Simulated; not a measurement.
Spin polarisation of the 5f6 shell in Pu. Start: [Rn] 5f(up 3, down 3) 7s2; electrons of 5f are moved from spin down to spin up, other shells keep equal spins. All-electron calculation, scalar-relativistic Kohn-Sham, BLYP, spin-polarised, spherical densities, point nucleus. Program: a radial shooting solver on a logarithmic mesh with Libxc functionals. Estimate the energy gained and the exchange splitting at a moment of 5 Bohr magnetons.

Answer. At moment 5 the spin-polarisation energy is -3.044 eV and the 5f exchange splitting 2.401 eV, that is 0.480 eV per Bohr magneton; E = -I m^2/4 would give I = 0.487 eV.

Of two timed runs behind this, the shorter needed 0.49 s of wall time and the longer 0.52 s, on one thread (processor not recorded).
